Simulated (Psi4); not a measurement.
C₂H₈Si, charge -1, doublet, at a GFN2-xTB geometry (a state made from the parent by changing its charge; the spin is typed, not shown lowest) (a gas-phase anion, which may not be bound at this level); M06-2X/cc-pVDZ (Psi4).

Starting point, a job that works:

Psi4 was given this input:
```
memory 2 GB

molecule mol {
-1 2
Si
C  1 1.919968
C  1 1.919968 2 115.421124
H  1 1.588988 3 93.376917 2 95.357937
H  1 1.588280 4 167.469061 2 122.131382
H  2 1.090694 1 113.027445 5 35.558883
H  2 1.090603 6 106.856794 1 120.292972
H  2 1.090608 7 106.860360 6 -114.701392
H  3 1.090603 1 109.320324 5 83.316574
H  3 1.090694 9 106.856795 1 122.639815
H  3 1.090608 9 106.860360 10 114.701392
}

set basis cc-pvdz
set reference uks

energy('m06-2x')
print_variables()
```

It converges to -370.36637 Eh.

Edit:
```diff
 H  3 1.090608 9 106.860360 10 114.701392
-}
```

### Question
What does the program do after this edit?

### Answer
The molecule block isn't closed. The program stops before any SCF cycle: `SyntaxError: '{' was never closed`.

Edit:
```diff
 set reference uks
+set docc [18, 1]
```

### Question
What happens when this is run?

### Answer
docc doesn't fit the electrons and irreps. The program stops before any SCF cycle: `Fatal Error: Input DOCC array has the wrong dimensions`.

Edit:
```diff
 C  1 1.919968
-C  1 1.919968 2 115.421124
+C  11 1.919968 2 115.421124
 H  1 1.588988 3 93.376917 2 95.357937
```

### Question
Predict the outcome of the edited job.

### Answer
Row 3 of the Z-matrix refers to an atom that comes later. The program stops before any SCF cycle: `Fatal Error: Error finding defined anchor atom 11`.

Edit:
```diff
 C  1 1.919968
-C  1 1.919968 2 115.421124
+C  1 1.919968 1 115.421124
 H  1 1.588988 3 93.376917 2 95.357937
```

### Question
What happens when this is run?

### Answer
Row 3 names one atom for both the bond and the angle. The program stops before any SCF cycle: `Fatal Error: Atom used multiple times on line`.
